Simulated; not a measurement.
The numbers below are computed, except where a source is named.
Q: Coulomb parameter of the 5f shell of the protactinium ion Pa2+ in the model configuration [Rn] 5f1 6d1 7p1, as a second difference U = [E(n + 0.5) + E(n - 0.5) - 2 E(n)] / (0.5)^2 with all orbitals relaxed. "Bare": the charge of the atom changes with n. "Screened": the 7p shell takes up the change at fixed total charge, which measures U(5f,5f) + U(7p,7p) - 2 U(5f,7p). Level of theory: scalar-relativistic Kohn-Sham, r2SCAN, spin-unpolarised, spherical densities, finite nucleus; meta-GGA in the generalised Kohn-Sham scheme; Fermi nuclear charge, rms radius 5.6995 fm (a radial shooting solver on a logarithmic mesh with Libxc functionals). Estimate both.

A: U(bare) = 12.429 eV, U(screened by 7p) = 4.538 eV, against the Slater integral F0(5f,5f) = 17.304 eV with frozen orbitals.

Time and hardware: 5 timed runs behind this took 0.12 to 0.13 s of wall time each (median 0.12 s), on one thread (processor not recorded).
